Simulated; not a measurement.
Results at the PBE0-D4/def2-TZVP geometry: HOMO energy (PBE/def2-TZVPP) -4.43 eV; HOMO–LUMO gap (PBE0/def2-TZVPP) 5.10 eV; HOMO–LUMO gap (PBE/def2-TZVPP) 2.87 eV.

Problem. Which molecule gave them?
A. `C#[C][GeH2][NH2]`
B. `N=[C]1[CH2][GeH2]1`
C. `OC([SiH3])([SiH3])S`
D. `[GeH3][N]1C=C1`

Solution. D. The others give `C#[C][GeH2][NH2]`: -6.13, 7.45, 5.12; `N=[C]1[CH2][GeH2]1`: -5.45, 5.83, 3.58; `OC([SiH3])([SiH3])S`: -6.01, 6.93, 4.77.

Wall times of runs on species here: PBE0-D4/def2-TZVP vibrational analysis (3 runs), 2.3 to 2.4 min each. They ran on 2 threads of AMD EPYC 7B13 or Arm Neoverse V2. Shared hosts; development build.
